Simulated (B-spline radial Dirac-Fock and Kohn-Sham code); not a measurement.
**Radiative decay of the M3 hole in At²⁺**

System: At²⁺, [Xe] 4f14 5d10 6s2 6p3.

These are calculated numbers from a B-spline atomic structure program; the model is independent-particle rates on relativistic LDA orbitals of the hole state (multipoles up to L = 3, Coulomb Auger matrix elements, transition energies from Dirac-Fock).

| line | multipole | energy (eV) | width (meV) | share (%) |
| --- | --- | --- | --- | --- |
| M3-M4 | E1 | 512.7 | 0.137 | 0.164 |
| M3-M5 | E1 | 633.8 | 2.46 | 2.94 |
| M3-N1 | E1 | 2370.4 | 12.7 | 15.2 |
| M3-N2 | E2 | 2510.6 | 0.0381 | 0.0455 |
| M3-N3 | E2 | 2657.8 | 0.0320 | 0.0382 |
| M3-N4 | E1 | 2884.8 | 6.33 | 7.56 |
| Mγ (M3-N5) | E1 | 2912.2 | 48.5 | 57.9 |
| M3-N6 | E2 | 3210.4 | 0.0945 | 0.113 |
| M3-N7 | E2 | 3216.6 | 0.560 | 0.668 |
| M3-O1 | E1 | 3217.3 | 2.95 | 3.52 |
| M3-O4 | E1 | 3375.8 | 1.08 | 1.29 |
| M3-O5 | E1 | 3379.7 | 8.33 | 9.95 |
| M3-P1 | E1 | 3402.4 | 0.522 | 0.624 |

The listed lines hold 100.0 % of the radiative rate. The radiative width is 0.0837 eV in the length form and 0.0831 eV in the velocity form; the two differ because the transition energies are not eigenvalue differences of the potential that gave the orbitals.
